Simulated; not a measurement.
Results of a calculation; reference values are marked as such.
Species: Cu4+. Configuration: [Ar] 3d7 (the NIST ground configuration). Code: a radial shooting solver on a logarithmic mesh with Libxc functionals. Model: Dirac Kohn-Sham, exchange-only LDA, spin-unpolarised, spherical densities, finite nucleus; open shells fill j = l - 1/2 first; Fermi nuclear charge, rms radius 3.8823 fm.

Spin-orbit splittings of the eigenvalues, e(l+1/2) - e(l-1/2), with zeta = 2 splitting/(2l+1) and mean radii in bohr:

| shell | occ. | splitting (eV) | zeta (eV) | <r> j=l-1/2 | <r> j=l+1/2 |
|---|---|---|---|---|---|
| 2p | 6 | 20.43 | 13.62 | 0.2044 | 0.2077 |
| 3p | 6 | 2.737 | 1.824 | 0.7210 | 0.7304 |
| 3d | 7 | 0.3594 | 0.1438 | 0.8056 | 0.8093 |

Cost: the calculation behind this took 0.07 s of wall time on one thread (processor not recorded).
